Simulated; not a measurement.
Values are calculated unless marked as measured or tabulated.
Species: neutral samarium. Configuration: [Xe] 4f6 6s1 6p1 (not the ground configuration). Level of theory: scalar-relativistic Kohn-Sham, exchange-only r2SCAN, spin-unpolarised, spherical densities, finite nucleus; meta-GGA in the generalised Kohn-Sham scheme; Fermi nuclear charge, rms radius 5.0819 fm (a radial shooting solver on a logarithmic mesh with Libxc functionals).

Unscreened Slater integrals over Kohn-Sham orbitals (hartree).

integral       value
F0(6p,6p)    0.14985
F2(6p,6p)   0.080180
F0(6p,4f)    0.19691
F2(6p,4f)   0.018911
G2(6p,4f)  0.0048429
G4(6p,4f)  0.0041881
F0(6p,6s)    0.16834
G1(6p,6s)    0.10337
F0(6p,5p)    0.19307
F2(6p,5p)   0.032812
G0(6p,5p)  0.0053518
G2(6p,5p)  0.0069648
F0(4f,4f)    0.94210
F2(4f,4f)    0.42962
F4(4f,4f)    0.26630
F6(4f,4f)    0.19071
F0(4f,6s)    0.25898
G3(4f,6s)  0.0092908
F0(4f,5p)    0.63718
F2(4f,5p)    0.22995
G2(4f,5p)    0.13478
G4(4f,5p)    0.10043
F0(6s,6s)    0.19866
F0(6s,5p)    0.25133
G1(6s,5p)   0.014865
F0(5p,5p)    0.54449
F2(5p,5p)    0.29331

Derived for the open shells (J is the average intra-shell exchange parameter used in DFT+U). 4f: F4/F2 = 0.620, F6/F2 = 0.444, J = (286 F2 + 195 F4 + 250 F6)/6435 = 0.03457 hartree. 6p: J = F2/5 = 0.01604 hartree.

Cost: the run behind this took 0.13 s of wall time on one thread of Arm Neoverse V2. The host was shared with other jobs.
